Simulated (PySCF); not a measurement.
Compound: (MeGaO)3 ring, C₃H₉Ga₃O₃.
Bonds: Ga1–C2, Ga1–O3, Ga1–O9, O3–Ga4, Ga4–C5, Ga4–O6, O6–Ga7, Ga7–C8, Ga7–O9. Hydrogens: H10, H11, H12 on C2; H13, H14, H15 on C5; H16, H17, H18 on C8.

The closed-shell ground state was solved at several levels (PySCF, density fitting, gas phase). The structure is a single PBE0-D3(BJ)/def2-SVP conformer in the gas phase; no vibrational or solvent corrections. Relativistic effects, spin–orbit coupling among them, are left out although an element past zinc is present.

| level | basis functions | HOMO (eV) | LUMO (eV) | gap (eV) | dipole (D) |
| --- | --- | --- | --- | --- | --- |
| PBE/pcSseg-1 (pcSseg-2 on Ga) | 336 | -6.24 | -1.35 | 4.89 | 0.10 |
| CAM-B3LYP/def2-SVPD | 315 | -9.20 | -0.22 | 8.98 | 0.09 |
| PBE/pcJ-1 (pcSseg-1 on Ga) | 375 | -6.24 | -1.38 | 4.86 | 0.13 |
| B3LYP/pcSseg-1 (pcSseg-2 on Ga) | 336 | -7.46 | -0.80 | 6.66 | 0.09 |

(1) What might PBE0/pcSseg-1 (pcSseg-2 on Ga) (336 basis functions) give for the same quantities?

(2) Over all these levels, which gives the widest orbital gap and which the narrowest?

(3) In the pcSseg-1 (pcSseg-2 on Ga) basis, how does the gap go with the fixed share of exact exchange?

(4) How far do the dipole and the HOMO energy spread over the levels?

## Answers

(1) HOMO -7.72 eV, LUMO -0.48 eV, gap 7.24 eV, dipole 0.08 D.

(2) CAM-B3LYP/def2-SVPD (range-separated hybrid) has the widest, 8.98 eV, and PBE/pcJ-1 (pcSseg-1 on Ga) (GGA) the narrowest, 4.86 eV. Functional and basis both differ between the two, so the spread mixes both effects.

(3) PBE (0 %) 4.89 eV; B3LYP (20 %) 6.66 eV; PBE0 (25 %) 7.24 eV. Each rise in the share widens the gap here.

(4) The dipole runs from 0.08 to 0.13 D (mean 0.10 D) and the HOMO from -9.20 to -6.24 eV.

Wall-clock times with 18 atoms in the input: PBE/pcJ-1 Ga:pcSseg-1 indirect spin-spin coupling, 46 s; B3LYP/pcSseg-1 Ga:pcSseg-2 NMR shielding, 50 s; PBE/pcSseg-1 Ga:pcSseg-2 NMR shielding, 57 s; PBE0/pcSseg-1 Ga:pcSseg-2 NMR shielding, 67 s; TDDFT CAM-B3LYP/def2-SVPD, 1.7 min. They ran on 2 threads of Intel Xeon 6975P-C. The times give a sense of scale, and aren't a controlled comparison. The hosts were shared, so the times are rough.
